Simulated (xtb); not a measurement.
xtb was given this input:
```
$ xtb mol.xyz --gfn 1 --opt --json

# file mol.xyz
9

C      0.09015464     1.26447793    -0.39627263
S      0.03510131     0.09041656     0.62375447
C      0.05579423    -1.34411755    -0.58453074
H      0.05227372     2.13996769     0.11326732
H      0.87620913     1.33177781    -1.03293197
H     -0.86265315     1.33580831    -1.14241527
H      0.05880877    -2.12318182     0.25000625
H     -0.77174722    -1.39148706    -1.03852726
H      0.77414265    -1.18707527    -1.13893216
```

Task: Give the total energy at the end of the optimisation at the level GFN1-xTB (xtb).

Result: -11.1509 Eh

Task: Estimate the HOMO-LUMO gap that GFN1-xTB returns for this input.

Result: 5.39 eV
